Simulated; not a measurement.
Reactions of C5H2F6O3Zn, SMILES `[OH][Zn-]1[O]C(C(F)(F)F)=CC(C(F)(F)F)=[O+]1`.

Gas-phase electronic energies from the program, PBE0-D4/def2-TZVP geometries. CCSD(T)/CBS is the MP2 limit (def2-TZVPP, def2-QZVPP) plus CCSD(T) − MP2 in def2-TZVPP, frozen cores. This one scheme is used for every species. Functionals use def2-TZVPP. For Ga, Se outer-core shells are correlated without core-valence functions, which leaves a few kJ/mol of doubt a bond. Scalar relativity is left out up to krypton. Each species was taken in one conformer, which may not be the lowest.

```json
{"reaction": "`[OH][Zn-]1[O]C(C(F)(F)F)=CC(C(F)(F)F)=[O+]1` + CH₄ → `[CH3][Zn-]1[O]C(C(F)(F)F)=CC(C(F)(F)F)=[O+]1` + H₂O", "CCSD(T)/CBS(def2) (kcal/mol)": "10.7"}
{"reaction": "`[OH][Zn-]1[O]C(C(F)(F)F)=CC(C(F)(F)F)=[O+]1` + `[F][Al]([SH])[SH]` → `[F][Zn-]1[O]C(C(F)(F)F)=CC(C(F)(F)F)=[O+]1` + `[OH][Al]([SH])[SH]`", "CCSD(T)/CBS(def2) (kcal/mol)": "?"}
{"reaction": "`[OH][Zn-]1[O]C(C(F)(F)F)=CC(C(F)(F)F)=[O+]1` + `C[O][Ga]([F])[F]` → `C[O][Zn][OH]` + `FC(F)(F)C1=CC(C(F)(F)F)=[O+][Ga-]([F])([F])[O]1`", "CCSD(T)/CBS(def2) (kcal/mol)": "-2.0"}
{"reaction": "`[OH][Zn-]1[O]C(C(F)(F)F)=CC(C(F)(F)F)=[O+]1` + `[F][Al]([F])[SeH]` → `[OH][Zn][SeH]` + `FC(F)(F)C1=CC(C(F)(F)F)=[O+][Al-]([F])([F])[O]1`", "CCSD(T)/CBS(def2) (kcal/mol)": "-29.9"}
{"reaction": "`[OH][Zn-]1[O]C(C(F)(F)F)=CC(C(F)(F)F)=[O+]1` + `FB(Cl)CCl` → `[OH][Zn][CH2]Cl` + `F[B-]1(Cl)OC(C(F)(F)F)=CC(C(F)(F)F)=[O+]1`", "CCSD(T)/CBS(def2) (kcal/mol)": "2.3"}
```

(1) Fill in the missing values. (An estimate is asked.)

Largest T1 diagnostic: 0.017, for `C[O][Zn][OH]`.

Results:

(1) Computed: `[OH][Zn-]1[O]C(C(F)(F)F)=CC(C(F)(F)F)=[O+]1` + `[F][Al]([SH])[SH]` → `[F][Zn-]1[O]C(C(F)(F)F)=CC(C(F)(F)F)=[O+]1` + `[OH][Al]([SH])[SH]`: +3.4 kcal/mol.

Wall-clock times of runs on species here (3 to 19 atoms): PBE0-D4/def2-TZVPP single point (16 runs), 0.2 to 8.1 s each on 2 to 11 threads, plus one NVIDIA H100 GPU for 6 of the runs; CCSD(T)/def2-TZVPP single point (10 runs), 0.3 s to 3.3 min each on 2 to 11 threads, plus one NVIDIA H100 GPU for 3 of the runs. They ran on various AMD EPYC and Arm Neoverse processors (where recorded). Some hosts were shared, so the times are rough. The program was a development build.
